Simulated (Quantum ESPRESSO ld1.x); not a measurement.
Yb, 70 electrons, occupied as [Xe] 4f14 5d1 6s1 (not the ground configuration). All-electron calculation, scalar-relativistic Kohn-Sham, LDA (Slater exchange, Perdew-Wang correlation), spin-polarised, spherical densities, point nucleus; open shells are filled with parallel spins first. Program: ld1.x of Quantum ESPRESSO 7.5.

Normalised radial functions P(r) = r R(r), r in bohr:

r,6s up
0.001168,0.0162
0.001918,0.0234
0.003124,0.0322
0.00509,0.0412
0.008358,0.0463
0.01362,0.0381
0.02218,0.0060
0.03643,-0.0475
0.05934,-0.0710
0.09667,0.0076
0.1587,0.1047
0.2586,-0.0276
0.4213,-0.1433
0.6918,0.1403
1.127,0.2064
1.836,-0.2315
3.015,-0.5616
4.911,-0.4088
8.001,-0.1108
13.14,-0.0075
21.4,-0.0001

6s up: eigenvalue -4.400 eV, 5 radial nodes at r = 0.0236, 0.0938, 0.244, 0.566, 1.47 bohr, <r> = 3.88 bohr, 90 % of the charge inside 5.79 bohr.

Run time: the calculation behind this took 1.2 s of wall time on one thread of Intel Xeon at 2.6 GHz. The host was shared with other jobs.
